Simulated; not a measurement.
Values are calculated unless marked as measured or tabulated.
Pt I, 78 electrons, occupied as [Xe] 4f14 5d9 6s1. Code: a radial shooting solver on a logarithmic mesh with Libxc functionals. Model: non-relativistic Kohn-Sham, Wu-Cohen GGA, spin-polarised, spherical densities, point nucleus; open shells are filled with parallel spins first (spin-orbit coupling, left out, can overturn this in heavy ions); relativity is left out, which matters for an element this heavy.

Normalised radial functions P(r) = r R(r), r in bohr:

```
   r/bohr * 5s down, o 5p down (the largest magnitude, 1.17, reaches the edge; | marks zero, & curves that meet)
 0.001997                             o *
 0.002343                             o *
 0.002772                             o *
 0.003253                             o  *
 0.003817                             o  *
 0.004516                             o  *
 0.005299                             |o  *
 0.006219                             |o  *
 0.007356                             |o  *
 0.008633                             |o  *
  0.01013                             | o *
  0.01189                             | o *
  0.01406                             |  o*
   0.0165                             |  &
  0.01937                             | * o
  0.02291                             |*   o
  0.02688                            *|    o
  0.03155                          *  |     o
  0.03732                        *    |     o
   0.0438                       *     |     o
  0.05139                      *      |     o
  0.06031                      *      |   o
  0.07135                        *    | o
  0.08372                           *o|
  0.09825                         o   | *
   0.1162                      o      |     *
   0.1364                    o        |        *
   0.1601                    o        |         *
   0.1893                       o     |       *
   0.2222                             o *
   0.2607                        *    |     o
    0.306                 *           |          o
    0.362              *              |             o
   0.4248                 *           |           o
   0.4985                        *    |    o
   0.5897                         o   |     *
    0.692               o             |                *
    0.812        o                    |                       *
   0.9606    o                        |                          *
    1.127    o                        |                        *
    1.323        o                    |                  *
    1.552             o               |            *
    1.836                   o         |       *
    2.155                       o     |   *
    2.529                          o  | *
    2.992                            o|*
    3.511                            o*
     4.12                             &
    4.873                             &
    5.719                             &
    6.711                             &
    7.876                             &
    9.316                             &
    10.93                             &
    12.83                             &
    15.18                             &
    17.81                             &
```

5s down: eigenvalue -79.730 eV, 4 radial nodes at r = 0.0247, 0.0925, 0.233, 0.538 bohr, <r> = 1.05 bohr, 90 % of the charge inside 1.51 bohr. 5p down: eigenvalue -50.680 eV, 3 radial nodes at r = 0.0792, 0.225, 0.548 bohr, <r> = 1.15 bohr, 90 % of the charge inside 1.67 bohr.

The run behind this took 0.38 s (wall time) on one thread (processor not recorded).
